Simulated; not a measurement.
Reactions of CH₂F₂NP (`FC(F)=NP`).

Calculated with an electronic-structure code (gas phase, PBE0-D4/def2-TZVP geometries, no zero-point term in ΔE). CCSD(T)/CBS is the MP2 limit (def2-TZVPP, def2-QZVPP) plus CCSD(T) − MP2 in def2-TZVPP, frozen cores. This one scheme is used for every species. Functionals use def2-TZVPP. Elements past krypton have def2 core potentials. For Te outer-core shells are correlated without core-valence functions, which leaves a few kJ/mol of doubt a bond. One conformer a species, not always the lowest.

```tsv
reaction	CCSD(T)/CBS(def2) (kJ/mol)
`FC(F)=NP` + CH₃SH → `PS` + `CN=C(F)F`	-17
`FC(F)=NP` + H₂Te → `P[TeH]` + `N=C(F)F`	?
`FC(F)=NP` + `C[SiH2]O` → `C[SiH2]OP` + `N=C(F)F`	-16
`FC(F)=NP` + `NCS` → `NCSP` + `N=C(F)F`	-53
```

Question: Fill in the missing values. (Estimate.)

Answer: the program gave: `FC(F)=NP` + H₂Te → `P[TeH]` + `N=C(F)F`: -60.8 kJ/mol.

Largest T1 diagnostic: 0.014, for `FC(F)=NP`.

Wall times of runs on species here: PBE0-D4/def2-TZVP vibrational analysis (10 runs), 1.5 s to 3.3 min each. They ran on 2 to 4 threads of various Arm Neoverse and Intel Xeon processors (where recorded). Some shared hosts; development build.
